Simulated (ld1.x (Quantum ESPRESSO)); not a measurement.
Transferability test, ultrasoft potential for polonium

- Element: Po
- Generator: ld1.x (Quantum ESPRESSO) 7.5
- Type: ultrasoft
- Functional: PBE
- Relativity: scalar-relativistic
- Frozen core: [Kr] 4d10 4f14 5s2
- Valence charge: 22
- Reference configuration: 5p6 5d10 6s2 6p4
- Partial waves: 6s (bound): rcut 1.35, rcutus 1.85 bohr; 6s channel at -0.6 Ry: rcut 1.35, rcutus 1.85 bohr; 5p (bound): rcut 1.20, rcutus 1.35 bohr; 6p (bound): rcut 1.20, rcutus 1.35 bohr; 5d (bound): rcut 0.95, rcutus 1.05 bohr; 5d channel at -1.85 Ry: rcut 0.95, rcutus 1.05 bohr
- Local potential: all-electron potential smoothed inside 0.95 bohr (lloc = -1)
- Core correction: none
- Augmentation charge: PSQ, radius 0.75 bohr

Energies are relative to the spin-unpolarised reference configuration 5p6 5d10 6s2 6p4; without spin polarisation the order of configurations can differ from experiment.

Task: Give the all-electron excitation energy and the error of the potential for: 5p6 5d10 6s2 6p3; 5p6 5d10 6s2 6p2; 5p6 5d10 6s2 6p1; 5p6 5d9 6s2 6p5; 5p6 5d10 6s2 6p0; 5p5 5d10 6s2 6p4; 5p6 5d10 6s2 6p3.5.

Result:

```
valence configuration  charge  ΔE all-electron (eV)  error AE − PS (meV)
     5p6 5d10 6s2 6p3      +1                 9.209                  +15
     5p6 5d10 6s2 6p2      +2                26.204                  +41
     5p6 5d10 6s2 6p1      +3                51.713                  +70
      5p6 5d9 6s2 6p5       0                29.352                  -20
     5p6 5d10 6s2 6p0      +4                86.311                  +77
     5p5 5d10 6s2 6p4      +1               113.779                  -27
   5p6 5d10 6s2 6p3.5    +0.5                 3.686                 +6.3
```

Levels in the configuration 5p5 5d10 6s2 6p4:

```
level  all-electron (eV)  pseudo (eV)
   5p           -121.943     -121.911
   5d            -47.536      -47.527
   6s            -27.365      -27.346
   6p            -14.354      -14.355
```

Note: ghost state, extra bound levels that the all-electron valence spectrum of the same l lacks: s at -1271.9 eV. A true bound ghost makes a file unfit for plane-wave use.

Timing: the run behind this took 2.4 s of wall time on one thread (processor not recorded).
